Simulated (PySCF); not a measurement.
A calculated (LDA, PySCF 2.14, cc-pVDZ-X2C, scalar relativity by spin-free X2C-1e) atom or ion has these occupied shells.

```
shell  electrons  orbital energy (eV)  rms radius, mean of both spins (bohr)
 1s α          1            -127883.5                                 0.0143
 1s β          1            -127883.5                                 0.0143
 2s α          1             -24306.7                                 0.0580
 2s β          1             -24306.6                                 0.0580
 2p α          3             -20107.2                                 0.0552
 2p β          3             -20107.1                                 0.0552
 3s α          1              -6230.3                                  0.148
 3s β          1              -6229.6                                  0.148
 3p α          3              -5069.9                                  0.154
 3p β          3              -5069.1                                  0.154
 3d α          5              -4039.6                                  0.142
 3d β          5              -4039.0                                  0.142
 4s α          1              -1632.8                                  0.318
 4s β          1              -1632.2                                  0.318
 4p α          3              -1251.2                                  0.343
 4p β          3              -1250.6                                  0.343
 4d α          5              -864.26                                  0.359
 4d β          5              -863.66                                  0.359
 4f α          7              -474.90                                  0.354
 4f β          7              -474.08                                  0.354
 5s α          1              -377.47                                  0.650
 5s β          1              -374.97                                  0.650
 5p α          3              -255.59                                  0.730
 5p β          3              -252.54                                  0.730
 5d α          5              -126.79                                  0.856
 5d β          5              -123.24                                  0.856
 6s α          1              -60.244                                   1.41
 6s β          1              -56.794                                   1.41
 6p α          3              -29.964                                   1.75
 6p β          3              -27.106                                   1.75
 5f α          6              -12.043                                   1.29
 7s α          1               -5.418                                   3.97
 7s β          1               -4.487                                   3.97
 6d α          2               -3.733                                   3.03
```

Name the element and its charge.

Cm (curium, neutral), in [Rn] 5f6 6d2 7s2, one real determinant (an excited configuration).
